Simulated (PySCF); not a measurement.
BClH4S, neutral, multiplicity 1. Atoms are numbered in the order given.

```xyz
7

B      0.9419     0.1615     0.0000
H      1.5662     0.0364     1.0189
H      1.5662     0.0364    -1.0189
Cl    -0.2365     1.5552     0.0000
S     -0.1134    -1.5474     0.0000
H     -1.0039    -1.2800    -0.9735
H     -1.0039    -1.2800     0.9735
```

Coordinates come from a PBE0-D3(BJ)/def2-TZVP optimisation.

These are PBE0/pcSseg-2 run with PySCF values and carry that method's errors.

GIAO shieldings, no solvent; atoms alike by connectivity are averaged. δ = σ(ref) − σ: ¹¹B against BF3 (σ = 88.8 ppm); ¹H against TMS (σ = 31.54 ppm); ³⁵Cl against HCl (σ = 943.3 ppm); ³³S against H2S (σ = 711.3 ppm), references at their B3LYP-D3(BJ)/def2-TZVP geometries, non-relativistic (without spin–orbit terms, shifts of atoms bonded to Cl or Br come out too high).

Estimate the chemical shifts. (Estimate from the structure and the level; the computed values follow.)


| nucleus | atoms | count | δ (ppm) |
|---|---|---|---|
| ¹¹B | B1 | 1 | -21.9 |
| ¹H | H2, H3 | 2 | 3.69 |
| ¹H | H6, H7 | 2 | 3.44 |
| ³⁵Cl | Cl4 | 1 | 15.4 |
| ³³S | S5 | 1 | 182.8 |
